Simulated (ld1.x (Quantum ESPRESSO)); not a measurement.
## gadolinium ultrasoft: all-electron and pseudo phase curves

gadolinium, ultrasoft, made with ld1.x (Quantum ESPRESSO) 7.5 (PBE, fully relativistic). Core [Kr] 4d10 5s2, reference 4f7 5p6 5d0 6s0 6p0 (charge +3). Waves: 6s (bound, empty): rcut 2.10, rcutus 2.70 bohr; 6s channel at 0.25 Ry: rcut 2.10, rcutus 2.70 bohr; 5p (bound): rcut 2.30, rcutus 2.80 bohr; 6p (bound, empty): rcut 2.30, rcutus 2.80 bohr; 5d (bound, empty): rcut 2.35, rcutus 3.10 bohr; 5d channel at 1.35 Ry: rcut 2.35, rcutus 3.10 bohr; 4f (bound): rcut 0.80, rcutus 1.00 bohr; 4f channel at -0.3 Ry: rcut 0.80, rcutus 1.00 bohr. Local part: all-electron potential smoothed inside 2.45 bohr (lloc = -1). Core correction: a·sin(br)/r model core, default radius (core density twice the valence density). Augmentation charge: PSQ, radius 0.70 bohr.

Open shells are filled in proportion to 2j + 1 (rel_dist='average').

The phase is arctan(r·u′/u) with u = r·R(r), unwrapped; energies in Ry, scanned from -6 to 5 Ry. A pole is an energy at which the radial function vanishes at the test radius. The pseudo phase is shifted by a multiple of π to meet the all-electron one at the reference energy, and phase errors are pseudo minus all-electron; the curves can meet again beyond the range given. Levels narrower than the energy grid can be missing from the lists of poles. n/a: not evaluated, since a narrow level or a reset projector energy made the automatic matching unsafe.

Question: For each channel, where are the poles, and over which energies does the pseudopotential scatter like the atom?

Answer:

```csv
channel,radius (bohr),reference energy (Ry),"poles, all-electron","poles, pseudo",unbroken range about the reference energy with phases within 0.05 rad,phase error 1 Ry above the reference energy (rad)
s,3.35,-1.66,"-5.47, -0.41",-0.41,-5.4 to 1.4,-0.001
p1/2,3.35,-1.30,"-4.01, 0.44","-4.01, 0.23, 3.59",below 0.6,-0.015
p3/2,3.35,-1.24,"-3.67, 0.71","-3.67, 0.44, 3.72",below 0.7,-0.016
d3/2,3.35,-1.83,"-1.56, 2.46","-1.57, 2.41",below 0.0,-0.008
d5/2,3.35,-1.80,"-1.51, 2.53","-1.52, 2.47",below 0.1,-0.008
f5/2,3.35,-2.51,"-2.50, 0.82","-2.50, 0.82",below 2.4,+0.000
f7/2,3.35,-2.45,0.84,0.84,n/a,n/a
```

The ghost test of this file was not conclusive. Its overlap operator is not positive definite in a basis up to 400 Ry (lowest eigenvalue s -0.04), so the file is unfit for use: the generalised eigenproblem breaks down once the basis is large enough, and its test numbers describe a broken file.

Phases in the d5/2 channel:

| E (Ry) | all-electron | pseudo |
| --- | --- | --- |
| -6.00 | 1.429 | 1.428 |
| -5.48 | 1.419 | 1.418 |
| -4.96 | 1.407 | 1.407 |
| -4.44 | 1.392 | 1.391 |
| -3.92 | 1.372 | 1.370 |
| -3.40 | 1.341 | 1.339 |
| -2.88 | 1.285 | 1.282 |
| -2.36 | 1.123 | 1.119 |
| -1.84 | -1.013 | -1.013 |
| -1.32 | -1.664 | -1.667 |
| -0.80 | -1.823 | -1.831 |
| -0.28 | -2.066 | -2.086 |
| 0.24 | -3.063 | -3.125 |
| 0.76 | -4.266 | -4.272 |
| 1.28 | -4.530 | -4.530 |
| 1.80 | -4.633 | -4.634 |
| 2.32 | -4.693 | -4.697 |
| 2.84 | -4.739 | -4.748 |
| 3.36 | -4.782 | -4.804 |
| 3.88 | -4.833 | -4.893 |
| 4.40 | -4.915 | -5.151 |
| 4.92 | -5.110 | -6.931 |

Run time: the calculation behind this took 2.1 s of wall time on one thread (processor not recorded).
